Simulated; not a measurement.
Results of a calculation; reference values are marked as such.
All-electron atom: Pa0.7+ in [Rn] 5f2 6d(3/2: 0.3, 5/2: 0) 7s2 (fractional occupations, a model configuration). Code: a radial shooting solver on a logarithmic mesh with Libxc functionals. Model: Dirac Kohn-Sham, PBE, spin-unpolarised, spherical densities, finite nucleus; open shells fill j = l - 1/2 first; Fermi nuclear charge, rms radius 5.6995 fm.

Normalised radial functions P(r) = r R(r) (large component), r in bohr:

r,6s1/2,5f5/2,5f7/2
0.001215,0.0713,0.0000,0.0000
0.001964,0.0936,0.0000,0.0000
0.003174,0.1154,0.0000,0.0000
0.005089,0.1269,0.0000,0.0000
0.008225,0.1099,0.0001,0.0000
0.01319,0.0412,0.0003,0.0002
0.02131,-0.0851,0.0016,0.0013
0.03444,-0.1885,0.0078,0.0068
0.05521,-0.0909,0.0322,0.0291
0.08922,0.2096,0.1099,0.1023
0.1442,0.1471,0.2717,0.2587
0.2312,-0.3466,0.4038,0.3937
0.3736,0.0391,0.1965,0.2052
0.5989,0.5229,-0.3900,-0.3625
0.9679,-0.5078,-0.8241,-0.8022
1.564,-0.9388,-0.7267,-0.7276
2.508,-0.3254,-0.3892,-0.4041
4.053,-0.0265,-0.1329,-0.1466
6.549,-0.0003,-0.0244,-0.0297
10.5,0.0000,-0.0016,-0.0023

6s1/2: eigenvalue -50.109 eV, 5 radial nodes at r = 0.0157, 0.0645, 0.166, 0.366, 0.799 bohr, <r> = 1.51 bohr, 90 % of the charge inside 2.15 bohr. 5f5/2: eigenvalue -7.316 eV, 1 radial node at r = 0.447 bohr, <r> = 1.56 bohr, 90 % of the charge inside 2.56 bohr. 5f7/2 (empty): eigenvalue -6.608 eV, 1 radial node at r = 0.453 bohr, <r> = 1.61 bohr, 90 % of the charge inside 2.67 bohr.

Cost: the run behind this took 0.24 s of wall time on one thread (processor not recorded).
